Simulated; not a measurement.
Wavefunction ladder for CH4ClGaS, SMILES `C[S][GaH][Cl]`

Cartesian coordinates in Å:
```
C -0.9533 -0.9840 0.2746
S 0.8394 -0.8916 0.5637
Ga 1.3956 1.0614 -0.2144
Cl -0.1814 2.2216 -1.1068
H -1.2683 -0.2895 -0.5016
H -1.1800 -2.0032 -0.0353
H -1.4824 -0.7603 1.1996
H 2.8305 1.6456 -0.1798
```

Total charge 0; spin multiplicity 1. Correlated methods include outer-core shells of Ga, which these sets cover unevenly. Scalar relativity is left out up to krypton. The structure was optimised at the PBE0-D4/def2-TZVP level. It is one conformer, not always the lowest. Frozen core, restricted reference, the Gaussian-basis code of the program.

| basis | HF (Eh) | MP2 corr. | CCSD corr. | (T) | CCSD(T) total |
| --- | --- | --- | --- | --- | --- |
| def2-SVP | -2820.02011 | ? | ? | -0.01971 | ? |
| def2-TZVPP | ? | -0.76423 | -0.80547 | -0.03551 | ? |
| def2-QZVPP | ? | -1.05897 | – | – | – |

Fill in the withheld values. (Best estimate.)

The program gave: def2-SVP MP2 corr.: -0.61660; def2-SVP CCSD corr.: -0.65165; def2-SVP CCSD(T) total: -2820.69147; def2-TZVPP HF (Eh): -2820.60983; def2-TZVPP CCSD(T) total: -2821.45081; def2-QZVPP HF (Eh): -2820.67568.

Wall times of runs on this molecule (8 atoms): PBE0-D4/def2-SVP single point, 1.4 s; PBE0-D4/def2-TZVPP single point, 3.2 s; PBE0-D4/def2-QZVPP single point, 11 s; MP2/def2-QZVPP single point, 20 s; CCSD(T)/def2-TZVPP single point, 1.7 min; PBE0-D4/def2-TZVP vibrational analysis, 2.1 min. They ran on 4 threads (processor not recorded). The program was a development build.
